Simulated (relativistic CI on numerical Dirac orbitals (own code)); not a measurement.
Calculated at this level of theory: Dirac-Coulomb-Breit CI, KLI orbitals optimised for each configuration, QED by a radiative potential, valence Slater integrals scaled by 0.85, P86 correlation energy added to each configuration (own radial code, finite nucleus).

Configurations in the expansion (outside the closed core [Rn]): 5f14.7s, 5f14.7p, 5f14.6d, 5f13.7s2, 5f14.7d, 5f13.7s.6d, 5f14.8s, 5f14.8p, 5f13.7s.7p, 5f14.9s, 5f14.6f, 5f14.8d, 5f14.9p, 5f14.5g, 5f14.7f, 5f14.10s, 5f14.9d, 5f13.7s.8p, 5f13.7s.8s, 5f13.7s.9s, 5f13.7s.8d, 5f13.7s.9p, 5f13.7s.5g, 5f13.7s.7f, 5f13.7s.7d. Double excitations out of closed p, d and f shells are left out; levels of such configurations are missing from the list, as are those of other unlisted configurations, and high levels can miss mixing partners.

Correlation outside the listed configurations is missing or only estimated: errors of thousands of cm⁻¹ between configurations and terms are usual at this charge. Rates and lifetimes follow the computed energies and can be off by large factors. The fine structure of a lone outer electron comes out too small, for d and f at times inverted, and misplaced configurations move strength between like terms.

Outline of the computed level scheme of No II. Lowest level of each configuration: 5f14.7s 2S_1/2 at 0.0000 eV; 5f13.7s2 2F°_7/2 at 2.9514 eV; 5f14.7p 2P°_1/2 at 3.2981 eV; 5f14.6d 2D_3/2 at 3.3839 eV; 5f13.7s.6d 4P°_5/2 at 4.1173 eV; 5f13.7s.7p 4D_7/2 at 5.8057 eV; 5f14.8s 2S_1/2 at 6.6946 eV.

Some strong electric-dipole decays among the lowest 45 levels: 5f14.7p 2P°_3/2 → 5f14.7s 2S_1/2 (2.3e+08 s⁻¹); 5f14.7p 2P°_1/2 → 5f14.7s 2S_1/2 (1.3e+08 s⁻¹); 5f14.8s 2S_1/2 → 5f14.7p 2P°_3/2 (1.2e+08 s⁻¹); 5f14.8s 2S_1/2 → 5f14.7p 2P°_1/2 (8.3e+07 s⁻¹); 5f13.7s.6d 4D°_1/2 → 5f14.7s 2S_1/2 (5.8e+07 s⁻¹); 5f13.7s.7p 4G_11/2 → 5f13.7s.6d 4H°_13/2 (4.3e+07 s⁻¹); 5f13.7s.6d 4P°_1/2 → 5f14.7s 2S_1/2 (3.7e+07 s⁻¹); 5f13.7s.7p 2F_7/2 → 5f13.7s.6d 2G°_9/2 (1.9e+07 s⁻¹).

Rates of lines that live on the mixing of spin multiplicities can be off by large factors.

LS names give the leading component of a level, which can be under half, so a name can repeat, a term be missing and a line seem to break the LS rules.

Cost: the calculation behind this took 4 s of wall time on one thread of Arm Neoverse V2. The host was shared with other jobs.
